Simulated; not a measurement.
`F[CH2][GaH][I]` + `OC(Cl)[SiH2]Cl` → `F[CH2][GaH][SiH2]Cl` + `OC(Cl)I`  (formal exchange of groups at a Ga–I bond)

Calculated with an electronic-structure code (gas phase, PBE0-D4/def2-TZVP geometries, no zero-point term in ΔE). CCSD(T)/CBS adds triple-zeta CCSD(T) − MP2 to the extrapolated MP2 energy (def2 sets, frozen cores). Functionals use def2-TZVPP. B3LYP here is the variant with VWN-RPA as its local correlation; programs differ in this. Elements past krypton have def2 core potentials. For Ga, I outer-core shells are correlated without core-valence functions, which leaves a few kJ/mol of doubt a bond. Scalar relativity is left out up to krypton. One conformer a species, not always the lowest.

```csv
level,ΔE (kJ/mol)
r2SCANh-D4,171.7
ωB97M-V,175.6
B3LYP,164.5
CCSD(T)/def2-SVP,181.1
MP2/def2-TZVPP,176.8
SCS-MP2/def2-QZVPP,173.8
HF/CBS(def2),195.4
MP2/CBS(def2),175.5
```

(1) What does CCSD(T)/CBS give? (Estimate.)

Largest T1 diagnostic among the species: 0.012.

Results:

(1) Computed: +169.6 kJ/mol. The listed levels differ from it by 2.1, 6.0, -5.1, 11.5, 7.2, 4.2, 25.8, 5.9 kJ/mol.

From BLYP to BHLYP (50 % exact exchange), in def2-TZVPP and without D4, ΔE moves by +26.4 kJ/mol. In def2-TZVPP, CCSD(T) changes the Hartree–Fock value by −25.0 kJ/mol (the triples alone add −3.5 kJ/mol) and MP2 changes it by −19.1 kJ/mol.

CCSD(T)/CBS has its own doubt, a few kJ/mol and more with outer-core shells, so smaller differences from it don't rank the levels.

Wall-clock times of runs on species here (6 to 10 atoms): PBE0-D4/def2-TZVPP single point (4 runs), 2.6 to 4.3 s each; B97M-V/def2-TZVPP single point (4 runs), 7.5 to 12 s each; MP2/def2-QZVPP single point (4 runs), 14 to 27 s each; CCSD(T)/def2-TZVPP single point (4 runs), 1.9 to 4.5 min each. They ran on 2 to 4 threads of Arm Neoverse V1 or Arm Neoverse V2 (where recorded). Some hosts were shared with other jobs. The program was a development build.
